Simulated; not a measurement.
`OCC[SiH3]` at its PBE0-D4/def2-TZVP geometry, where that method's forces vanish. The species carries charge 0 and has multiplicity 1.

| atom | x (Å) | y (Å) | z (Å) |
| --- | --- | --- | --- |
| O1 | 1.4372 | -1.7716 | 0.5004 |
| C2 | 0.9175 | -0.6408 | -0.1737 |
| C3 | -0.3486 | -0.2084 | 0.5271 |
| Si4 | -1.1792 | 1.2864 | -0.2457 |
| H5 | 2.2430 | -2.0484 | 0.0575 |
| H6 | 0.7009 | -0.8826 | -1.2242 |
| H7 | 1.6476 | 0.1813 | -0.1697 |
| H8 | -0.1242 | 0.0191 | 1.5746 |
| H9 | -1.0619 | -1.0394 | 0.5329 |
| H10 | -1.5603 | 1.0072 | -1.6576 |
| H11 | -2.4068 | 1.6357 | 0.5166 |
| H12 | -0.2651 | 2.4616 | -0.2382 |

For each bond, give half the difference of the two atoms' forces along it (eV/Å; positive pushes the atoms apart) under PBE-D4, r2SCAN-D4, B3LYP-D4, ωB97M-V in def2-TZVPP. (An estimate is asked.)

Computed: 
```
   bond  length (Å)  PBE-D4  r2SCAN-D4  B3LYP-D4  ωB97M-V
  O1–C2       1.415    0.35       0.31      0.33     0.26
  O1–H5       0.960    0.38       0.01     -0.06    -0.11
  C2–C3       1.510   -0.01       0.07      0.11     0.14
  C2–H6       1.099    0.07      -0.07     -0.12    -0.14
  C2–H7       1.099    0.07      -0.07     -0.12    -0.14
 C3–Si4       1.877    0.00       0.00      0.10     0.04
  C3–H8       1.095    0.11      -0.02     -0.08    -0.08
  C3–H9       1.095    0.11      -0.02     -0.08    -0.08
Si4–H10       1.489    0.07      -0.03     -0.08    -0.10
Si4–H11       1.487    0.07      -0.03     -0.09    -0.11
Si4–H12       1.489    0.07      -0.03     -0.08    -0.10
```

B3LYP here is the variant with VWN-RPA as its local correlation; programs differ in this.

Wall times of runs on this molecule (12 atoms): PBE-D4/def2-TZVPP single point, 1.9 s; PBE0-D4/def2-TZVPP single point, 2 s; r2SCAN-D4/def2-TZVPP single point, 3.5 s; B97M-V/def2-TZVPP single point, 7 s; PBE0-D4/def2-TZVP relaxation, 12 s; PBE0-D4/def2-TZVP vibrational analysis, 92 s. They ran on 4 threads of Arm Neoverse V2. The hosts were shared with other jobs. The program was a development build.
